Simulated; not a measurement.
`BO[Si](C)(O)O` + `CCN` → `C[Si](C)(O)O` + `BOCN`  (formal exchange of groups at the Si–O bond)

Gas-phase electronic energies from the program, PBE0-D4/def2-TZVP geometries. CCSD(T)/CBS is the MP2 limit (def2-TZVPP, def2-QZVPP) plus CCSD(T) − MP2 in def2-TZVPP, frozen cores. DFT in def2-TZVPP. One conformer a species, not always the lowest.

```
  level  ΔE (eV)
PBE0-D4     1.18
ωB97X-V     1.22
```

Question: What does CCSD(T)/CBS give? (Best estimate.)

Answer: the program gave: +1.29 eV. The listed levels differ from it by -0.11, -0.07 eV.

Largest T1 diagnostic among the species: 0.013.

From PBE to PBE0 (25 % exact exchange), in def2-TZVPP and without D4, ΔE moves by +0.10 eV. In def2-TZVPP, CCSD(T) changes the Hartree–Fock value by −0.16 eV (the triples alone add −0.03 eV) and MP2 changes it by −0.12 eV.

CCSD(T)/CBS has its own doubt, a few kJ/mol and more with outer-core shells, so smaller differences from it don't rank the levels.

Wall times of runs on species here: PBE0-D4/def2-TZVP vibrational analysis (3 runs), 47 s to 3 min each. They ran on 2 to 4 threads of Arm Neoverse V1 or Arm Neoverse V2 (where recorded). Some shared hosts; development build.
